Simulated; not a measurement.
Reactions of ClH5O2Si2 (`O[SiH](O)[SiH2]Cl`).

Calculated with an electronic-structure code (gas phase, PBE0-D4/def2-TZVP geometries, no zero-point term in ΔE). CCSD(T)/CBS adds triple-zeta CCSD(T) − MP2 to the extrapolated MP2 energy (def2 sets, frozen cores). This one scheme is used for every species. Elements past krypton have def2 core potentials. For Br, I outer-core shells are correlated without core-valence functions, which leaves a few kJ/mol of doubt a bond. Scalar relativity is left out up to krypton. One conformer a species, not always the lowest.

| reaction | HF/CBS(def2) (kJ/mol) | MP2/CBS(def2) (kJ/mol) |
| --- | --- | --- |
| `O[SiH](O)[SiH2]Cl` + `S[SiH2]Cl` → `Cl[SiH2]S[SiH2]Cl` + `O[SiH2]O` | -79 | -97 |
| `O[SiH](O)[SiH2]Cl` + `C[SiH2]N` → `C[SiH2]N[SiH](O)O` + `[SiH3]Cl` | -114 | -106 |
| `O[SiH](O)[SiH2]Cl` + `C[SiH](S)Cl` → `C[SiH](Cl)S[SiH2]Cl` + `O[SiH2]O` | -80 | -99 |
| `O[SiH](O)[SiH2]Cl` + `F[Si](S)(Cl)Cl` → `F[Si](Cl)(Cl)S[SiH2]Cl` + `O[SiH2]O` | -76 | -95 |
| `O[SiH](O)[SiH2]Cl` + `O[SiH2]B(F)F` → `O[SiH](F)[SiH2]Cl` + `O[SiH2]B(O)F` | -30 | -37 |
| `O[SiH](O)[SiH2]Cl` + `C=CCI` → `C=C[SiH](O)O` + `Cl[SiH2]CI` | -51 | -59 |
| `O[SiH](O)[SiH2]Cl` + acetic acid → `CC(=O)O[SiH2]Cl` + `O[SiH2]O` | -120 | -113 |
| `O[SiH](O)[SiH2]Cl` + `O[SiH2][SiH](F)Cl` → `O[SiH](F)[SiH2]Cl` + `O[SiH2][SiH](O)Cl` | -3 | -8 |
| `O[SiH](O)[SiH2]Cl` + `[OH][AlH2]` → `O[SiH](O)[O][AlH2]` + `[SiH3]Cl` | -190 | -163 |
| `O[SiH](O)[SiH2]Cl` + `BCCBr` → `O[SiH](O)Br` + `BCC[SiH2]Cl` | -174 | -181 |

Problem. Give the CCSD(T)/CBS values in the same order. (An estimate is asked.)

Solution. The program gave: -84, -101, -86, -82, -36, -54, -105, -8, -158, -170 kJ/mol.

Largest T1 diagnostic: 0.015, for `CC(=O)O`.

Wall times of runs on species here (5 to 15 atoms): PBE0-D4/def2-TZVP relaxation (26 runs), 2.9 s to 1.9 min each on 2 to 4 threads, plus one NVIDIA H100 GPU for 6 of the runs; PBE0-D4/def2-TZVP vibrational analysis (14 runs), 13 s to 8.7 min each on 2 to 4 threads. They ran on various AMD EPYC, Arm Neoverse and Intel Xeon processors (where recorded). Some hosts and some GPUs were shared, and the program was a development build.
